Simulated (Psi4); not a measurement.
The Psi4 input:
```
memory 2 GB

molecule mol {
0 4
Sb    0.000000    0.000000    0.000000
}

set {
  basis 3-21g
  reference uks
  scf_type pk
}

energy('cam-b3lyp')
print_variables()
```

Task: Predict the total energy from CAM-B3LYP/3-21G (Psi4).

Result: -6288.9191 Eh

Task: What is the computed <S^2> (CAM-B3LYP/3-21G)?

Result: 3.750

Task: What is the computed number of basis functions (CAM-B3LYP/3-21G)?

Result: 33

Task: What dipole moment does CAM-B3LYP/3-21G give?

Result: 0.00 D

These values belong to the state on which the SCF converged, which isn't shown to be the lowest.
